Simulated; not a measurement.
Problem. All-electron atom: the radon ion Rn2+ in [Hg] 6p4 (the NIST ground configuration). All-electron calculation, Dirac Kohn-Sham, BP86, spin-unpolarised, spherical densities, point nucleus; open shells fill j = l - 1/2 first. Program: a radial shooting solver on a logarithmic mesh with Libxc functionals. Some entries of the table are withheld. Estimate them.

orbital  occ.  eigenvalue (hartree)  <r^2> (bohr^2)
1s1/2       2             -3619.289       0.0003148
2s1/2       2             -658.9615        0.004691
2p1/2       2             -633.8862        0.003277
2p3/2       4             -532.7277        0.004451
3s1/2       2             -162.1197         0.03035
3p1/2       2                   (1)         0.02746
3p3/2       4                   (2)         0.03371
3d3/2       4             -109.5462         0.02553
3d5/2       6             -104.7592         0.02721
4s1/2       2             -39.18644          0.1435
4p1/2       2             -34.19276          0.1446
4p3/2       4             -28.44199          0.1742
4d3/2       4             -20.38047          0.1777
4d5/2       6             -19.30977          0.1875
4f5/2       6                   (3)          0.1937
4f7/2       8                   (4)          0.1992
5s1/2       2              -8.09498          0.6621
5p1/2       2              -6.28719          0.7400
5p3/2       4              -5.08380          0.9012
5d3/2       4              -2.49787           1.273
5d5/2       6              -2.33478           1.358
6s1/2       2              -1.47527           3.675
6p1/2       2                   (5)           4.869
6p3/2       2                   (6)           6.052

Solution. 
(1) 3p1/2 eigenvalue (hartree): -150.7765
(2) 3p3/2 eigenvalue (hartree): -127.8972
(3) 4f5/2 eigenvalue (hartree): -8.79025
(4) 4f7/2 eigenvalue (hartree): -8.53147
(5) 6p1/2 eigenvalue (hartree): -1.02822
(6) 6p3/2 eigenvalue (hartree): -0.86820

Run time: the run behind this took 0.23 s (wall time) on one thread (processor not recorded).
